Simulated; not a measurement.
`C[SiH2][AlH][CH2]O` and `C[SiH2][AlH][SnH3]` differ in one atom or group.

PBE0-D4/def2-TZVP geometries, multiplicity 1. Each molecule was computed in one conformer, which needn't be the lowest.

Elements past krypton have def2 core potentials.

```json
{"property": "HOMO energy (PBE0/def2-TZVPP) / eV", "`C[SiH2][AlH][CH2]O`": "-6.98"}
{"property": "HOMO–LUMO gap (PBE0/def2-TZVPP) / eV", "`C[SiH2][AlH][CH2]O`": "5.38"}
{"property": "HOMO–LUMO gap (B3LYP/def2-TZVPP) / eV", "`C[SiH2][AlH][CH2]O`": "5.00"}
{"property": "LUMO energy (PBE/def2-TZVPP) / eV", "`C[SiH2][AlH][CH2]O`": "-2.35"}
{"property": "HOMO–LUMO gap (ωB97M-V/def2-TZVPP) / eV", "`C[SiH2][AlH][CH2]O`": "9.01"}
{"property": "LUMO energy (B3LYP/def2-TZVPP) / eV", "`C[SiH2][AlH][CH2]O`": "-1.79"}
```

Give the same properties after the change, and the shifts. (Best estimate.)

Computed: 
```json
{"property": "HOMO energy (PBE0/def2-TZVPP) / eV", "`C[SiH2][AlH][SnH3]`": "-6.95", "shift": "0.03"}
{"property": "HOMO–LUMO gap (PBE0/def2-TZVPP) / eV", "`C[SiH2][AlH][SnH3]`": "4.55", "shift": "-0.83"}
{"property": "HOMO–LUMO gap (B3LYP/def2-TZVPP) / eV", "`C[SiH2][AlH][SnH3]`": "4.20", "shift": "-0.80"}
{"property": "LUMO energy (PBE/def2-TZVPP) / eV", "`C[SiH2][AlH][SnH3]`": "-3.13", "shift": "-0.78"}
{"property": "HOMO–LUMO gap (ωB97M-V/def2-TZVPP) / eV", "`C[SiH2][AlH][SnH3]`": "8.06", "shift": "-0.95"}
{"property": "LUMO energy (B3LYP/def2-TZVPP) / eV", "`C[SiH2][AlH][SnH3]`": "-2.57", "shift": "-0.78"}
```

B3LYP here is the variant with VWN-RPA as its local correlation; programs differ in this.

Positive LUMOs are unbound, so they and the gaps depend on the basis.

Wall-clock times of runs on species here (13 to 14 atoms): PBE0-D4/def2-TZVPP single point (2 runs), 4.4 to 5.5 s each; wB97M-V/def2-TZVPP single point (2 runs), 17 to 19 s each; PBE0-D4/def2-TZVP relaxation (2 runs), 1.8 to 2.2 min each. They ran on 4 threads of Arm Neoverse V1. The hosts were shared, and the program was a development build.
